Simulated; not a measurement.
Reactions of CH$_{5}$AsO, SMILES `CO[AsH2]`.

Program: an electronic-structure code. Geometries: PBE0-D4/def2-TZVP. ΔE: electronic, gas phase. CCSD(T)/CBS adds triple-zeta CCSD(T) − MP2 to the extrapolated MP2 energy (def2 sets, frozen cores). This one scheme is used for every species, atoms too. Functionals use def2-TZVPP. No spin–orbit coupling; open shells (•) take unrestricted orbitals. Spin–orbit coupling would lower the free atoms: a little for Cl. Bonds to As are less sure, by a few kJ/mol each and by 10 to 20 or more in all where they break to atoms, as the def2 sets lack core-valence functions. Scalar relativity is left out up to krypton. One conformer a species, not always the lowest.

```json
{"reaction": "`CO[AsH2]` + `OCS` → `COCS` + `O[AsH2]`", "CCSD/CBS(def2) (eV)": "-0.16", "HF/CBS(def2) (eV)": "-0.13", "PBE-D4 (eV)": "-0.19", "r2SCAN-D4 (eV)": "-0.21"}
{"reaction": "`CO[AsH2]` + `C[SiH3]` → `C[SiH2][AsH2]` + CH₃OH", "CCSD/CBS(def2) (eV)": "-0.58", "HF/CBS(def2) (eV)": "-0.40", "PBE-D4 (eV)": "-0.59", "r2SCAN-D4 (eV)": "-0.57"}
{"reaction": "`CO[AsH2]` + Cl• → `CO[AsH]`• + HCl", "CCSD/CBS(def2) (eV)": "-1.29", "HF/CBS(def2) (eV)": "-0.98", "PBE-D4 (eV)": "-1.47", "r2SCAN-D4 (eV)": "-1.42"}
{"reaction": "`CO[AsH2]` + `[OH]`• → `CO[AsH]`• + H₂O", "CCSD/CBS(def2) (eV)": "-2.10", "HF/CBS(def2) (eV)": "-1.43", "PBE-D4 (eV)": "-2.22", "r2SCAN-D4 (eV)": "-2.06"}
```

(1) Give the CCSD(T)/CBS values in the same order. (An estimate is asked.)

Largest T1 diagnostic: 0.016, for `CO[AsH]`•.

## Answers

(1) Computed: -0.17, -0.58, -1.33, -2.15 eV.

Wall times of runs on species here (2 to 10 atoms): PBE-D4/def2-TZVPP single point (11 runs), 0.25 to 4 s each; PBE0-D4/def2-TZVP vibrational analysis (10 runs), 0.8 s to 3.5 min each. They ran on 2 to 4 threads of various AMD EPYC, Arm Neoverse and Intel Xeon processors (where recorded). Some hosts were shared, so the times are rough. The program was a development build.
